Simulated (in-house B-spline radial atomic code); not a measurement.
Whole-atom quantities along the 41-electron series, configuration 1s2 2s2 2p6 3s2 3p6 3d10 4s2 4p6 4d3/2(4) 4d5/2(1). Breit and QED terms are first order and not part of the total energy; the density at the nucleus is averaged over the nuclear charge. Computed with a B-spline radial code for spherical atoms: Dirac-Hartree-Fock, jj configuration that fills j = l - 1/2 first, finite nuclei.

For ions that NIST doesn't list, the configuration is carried over from the isoelectronic series.

| ion | Z | E/Z² (Eh) | Σ<r²> (bohr²) | n(0)/Z³ (bohr⁻³) | Lamb diamagnetic shielding (ppm) | repulsion over attraction | Breit energy (eV) | vacuum polarisation (eV) |
| --- | --- | --- | --- | --- | --- | --- | --- | --- |
| Bk56+ | 97 | -3.1665 | 1.5798 | 8.9705 | 13409.6 | 0.072649 | 1174.22 | -298.38 |
| Cf57+ | 98 | -3.1816 | 1.5341 | 9.4292 | 13654.1 | 0.071666 | 1218.67 | -317.84 |
| Es58+ | 99 | -3.1968 | 1.4903 | 9.9408 | 13904.4 | 0.07069 | 1264.54 | -338.69 |
| Fm59+ | 100 | -3.2121 | 1.4481 | 10.453 | 14160 | 0.069725 | 1311.83 | -360.84 |
| Md60+ | 101 | -3.2277 | 1.4075 | 11.033 | 14422 | 0.068767 | 1360.65 | -384.64 |
| No61+ | 102 | -3.2435 | 1.3684 | 11.654 | 14690.4 | 0.067815 | 1411.03 | -410.1 |
| Lr62+ | 103 | -3.2595 | 1.3308 | 12.255 | 14964.8 | 0.066874 | 1462.96 | -437.05 |
| Rf63+ | 104 | -3.2758 | 1.2945 | 12.96 | 15247 | 0.065936 | 1516.63 | -466.17 |
| Db64+ | 105 | -3.2923 | 1.2595 | 13.715 | 15536.8 | 0.065004 | 1572.04 | -497.37 |
| Sg65+ | 106 | -3.309 | 1.2257 | 14.524 | 15834.4 | 0.064078 | 1629.26 | -530.8 |
| Bh66+ | 107 | -3.3261 | 1.1931 | 15.391 | 16140.5 | 0.063157 | 1688.38 | -566.65 |
| Hs67+ | 108 | -3.3434 | 1.1616 | 16.352 | 16455.9 | 0.062239 | 1749.49 | -605.28 |
| Mt68+ | 109 | ? | ? | ? | ? | ? | ? | ? |
| Ds69+ | 110 | -3.379 | 1.1019 | 18.234 | 17111.9 | 0.060428 | 1877.69 | -689.84 |
| Rg70+ | 111 | ? | ? | ? | ? | ? | ? | ? |
| Cn71+ | 112 | ? | ? | ? | ? | ? | ? | ? |
| Fl73+ | 114 | -3.4546 | 0.9936 | 23.244 | 18559.8 | 0.056829 | 2162.14 | -902.36 |
| Mc74+ | 115 | -3.4746 | 0.96866 | 24.793 | 18954.4 | 0.055933 | 2239.78 | -966.4 |
| Lv75+ | 116 | -3.495 | 0.9445 | 26.381 | 19362 | 0.055042 | 2320.17 | -1034.89 |
| Ts76+ | 117 | -3.5159 | 0.92109 | 28.15 | 19785.8 | 0.054149 | 2403.63 | -1109.19 |
| Og77+ | 118 | -3.5374 | 0.89838 | 30.06 | 20226.1 | 0.053257 | 2490.27 | -1189.44 |

Question: Fill in the row of Mt68+.

Answer: E/Z² (Eh): -3.361; Σ<r²> (bohr²): 1.1312; n(0)/Z³ (bohr⁻³): 17.238; Lamb diamagnetic shielding (ppm): 16778.7; repulsion over attraction: 0.061332; Breit energy (eV): 1812.5; vacuum polarisation (eV): -645.95.

Question: Fill in the row of Rg70+.

Answer: E/Z² (Eh): -3.3973; Σ<r²> (bohr²): 1.0734; n(0)/Z³ (bohr⁻³): 19.393; Lamb diamagnetic shielding (ppm): 17457; repulsion over attraction: 0.059522; Breit energy (eV): 1945.22; vacuum polarisation (eV): -737.54.

Question: Fill in the row of Cn71+.

Answer: E/Z² (Eh): -3.416; Σ<r²> (bohr²): 1.046; n(0)/Z³ (bohr⁻³): 20.579; Lamb diamagnetic shielding (ppm): 17812.4; repulsion over attraction: 0.058622; Breit energy (eV): 2015.03; vacuum polarisation (eV): -788.47.

Question: With what power of Z does the column «Breit energy (eV)» change over this range?

Answer: A fit of the logarithm of its size against log Z from Z = 97 to 118 has slope 3.83.

Time and hardware: 21 timed runs behind this took 0.34 to 1.1 s of wall time each (median 0.53 s), on one thread (processor not recorded).
